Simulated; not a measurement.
Ionisation ladder of neptunium, from Np I to Np XXII. Each ion is in the ground configuration listed by NIST, and IE = E(next ion) - E(this ion). Method: Dirac Kohn-Sham, PBE, spin-unpolarised, spherical densities, finite nucleus; open shells fill j = l - 1/2 first; Fermi nuclear charge, rms radius 5.7436 fm; computed with a radial shooting solver on a logarithmic mesh with Libxc functionals.

| species | configuration | IE, Delta-SCF (eV) | -e(HOMO) (eV) | HOMO | IE, NIST (eV) | kind | error (eV) |
|---|---|---|---|---|---|---|---|
| Np I | [Rn] 5f4 6d1 7s2 | 6.740 | 2.470 | 6d3/2 | 6.266 | exp. | +0.474 |
| Np II | [Rn] 5f4 6d1 7s1 | 10.213 | 8.142 | 6d3/2 | 11.5 | semi-emp. | -1.287 |
| Np III | [Rn] 5f5 | 20.634 | 14.398 | 5f5/2 | 19.7 | semi-emp. | +0.934 |
| Np IV | [Rn] 5f4 | 34.312 | 27.196 | 5f5/2 | 33.8 | semi-emp. | +0.512 |
| Np V | [Rn] 5f3 | 49.470 | 41.671 | 5f5/2 | 48 | theory | +1.470 |
| Np VI | [Rn] 5f2 | 65.850 | 57.472 | 5f5/2 | 65 | theory | +0.850 |
| Np VII | [Rn] 5f1 | 91.227 | 74.405 | 5f5/2 | 92 | theory | -0.773 |
| Np VIII | [Hg] 5f1 6p5 | 104.79 | 89.328 | 5f5/2 | 107 | theory | -2.2 |
| Np IX | [Hg] 5f1 6p4 | 118.68 | 104.72 | 5f5/2 | 121 | theory | -2.3 |
| Np X | [Hg] 5f1 6p3 | 132.85 | 120.56 | 5f5/2 | 136 | theory | -3.1 |
| Np XI | [Hg] 5f1 6p2 | 146.92 | 136.83 | 5f5/2 | 151 | theory | -4.1 |
| Np XII | [Hg] 6p2 | 180.71 | 172.56 | 6p1/2 | 179 | theory | +1.7 |
| Np XIII | [Hg] 6p1 | 197.21 | 188.91 | 6p1/2 | 196 | theory | +1.2 |
| Np XIV | [Hg] | 238.04 | 229.13 | 6s1/2 | 233 | theory | +5.0 |
| Np XV | [Xe] 4f14 5d10 6s1 | 256.04 | 247.00 | 6s1/2 | 252 | theory | +4.0 |
| Np XVI | [Xe] 4f14 5d10 | 356.32 | 342.98 | 5d5/2 | 355 | theory | +1.3 |
| Np XVII | [Xe] 4f14 5d9 | 383.31 | 369.74 | 5d5/2 | 382 | theory | +1.3 |
| Np XVIII | [Xe] 4f14 5d8 | 410.74 | 396.95 | 5d5/2 | 408 | theory | +2.7 |
| Np XIX | [Xe] 4f14 5d7 | 438.60 | 424.60 | 5d5/2 | 438 | theory | +0.6 |
| Np XX | [Xe] 4f14 5d6 | 466.87 | 452.66 | 5d5/2 | 466 | theory | +0.9 |
| Np XXI | [Xe] 4f14 5d5 | 495.54 | 481.14 | 5d5/2 | 495 | theory | +0.5 |
| Np XXII | [Xe] 4f14 5d4 | 536.48 | 521.57 | 5d3/2 | 535 | theory | +1.5 |

Reference values: NIST Atomic Spectra Database (exp. = measured, semi-emp. = semi-empirical, theory = theoretical value adopted there). The ionisation energy per charge of the ion left behind rises most, in proportion, at Np III ([Rn] 5f5), from 5.107 to 6.878 eV. Against the entries that are not theoretical the mean signed error is +0.7 % and the largest -11.2 %. Spin polarisation and multiplet splitting are left out, so open shells lie too high by an amount that depends on their filling.

Beside tabulated values, note that spin-unpolarised runs miss the spin-polarisation part of the exchange energy of open shells.

Cost: 23 timed runs behind this took 0.16 to 3.6 s of wall time each (median 0.19 s), on one thread (processor not recorded).
